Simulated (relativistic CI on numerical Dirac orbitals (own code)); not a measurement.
# Md⁸⁺: sensitivity of the levels to the model

Base calculation: Dirac-Coulomb-Breit CI, separate exchange-only KLI orbitals for each configuration, model QED, unscaled Slater integrals.

CI space (outside the closed core [Xe] 4f14 5d10): 5f⁷6s²6p⁶, 5f⁸6s²6p⁵, 5f⁶6s²6p⁶6d, 5f⁸6s6p⁶, 5f⁶6s²6p⁶7s, 5f⁶6s²6p⁶8s. Double excitations out of closed p, d and f shells are left out; levels of such configurations are missing from the list, as are those of other unlisted configurations, and high levels can miss mixing partners.

The lowest level and the first level of each name with at least 55 % of one term (blank where a level has no safe partner in the second run):

| Level | Base (cm⁻¹) | Shift (cm⁻¹) |
| --- | --- | --- |
| 5f⁷6s²6p⁶ ⁸S°7/2 | 0.0 | 0.0 |
| 5f⁸6s²6p⁵ ⁸G°15/2 | 8449.3 | +2141.1 |
| 5f⁸6s²6p⁵ ⁸G°13/2 | 20624.1 | +2505.0 |
| 5f⁸6s²6p⁵ ⁸D°3/2 | 28870.8 | +2327.6 |
| 5f⁷6s²6p⁶ ⁶I°15/2 | 43665.3 | +679.2 |
| 5f⁸6s²6p⁵ ⁶M°23/2 | 48272.1 | +2718.1 |
| 5f⁷6s²6p⁶ ⁶D°1/2 | 51161.7 | +943.1 |

At this charge configurations can still be misplaced by up to about 7 % of their energy. Terms inside the open d or f shell come out 10 to 20 % too wide with unscaled integrals. Levels and lines within the n = 5 or 6 shells can be off by up to 10 % or somewhat more, and those that change n by about 2 %, since core polarisation is missing. Levels that differ in their count of f electrons can be misplaced by several ten thousand cm⁻¹, since the correlation energy of f electrons is missing or only estimated; rates across such gaps can be off by orders of magnitude.

Task: One thing was changed in a second run, which moved the levels as shown. Which?
A. QED terms removed
B. P86 correlation estimate
C. configuration mixing switched off
D. Breit term removed

Result: D. Breit term removed. The Breit term mainly narrows fine-structure intervals, so removing it widens them.

LS names give the leading component of a level, which can be under half, so a name can repeat, a term be missing and a line seem to break the LS rules.

Timing: of two timed runs behind this, the shorter needed 8.2 s of wall time and the longer 8.5 s, on one thread of Intel Xeon Platinum 8488C (Sapphire Rapids). The hosts were shared with other jobs.
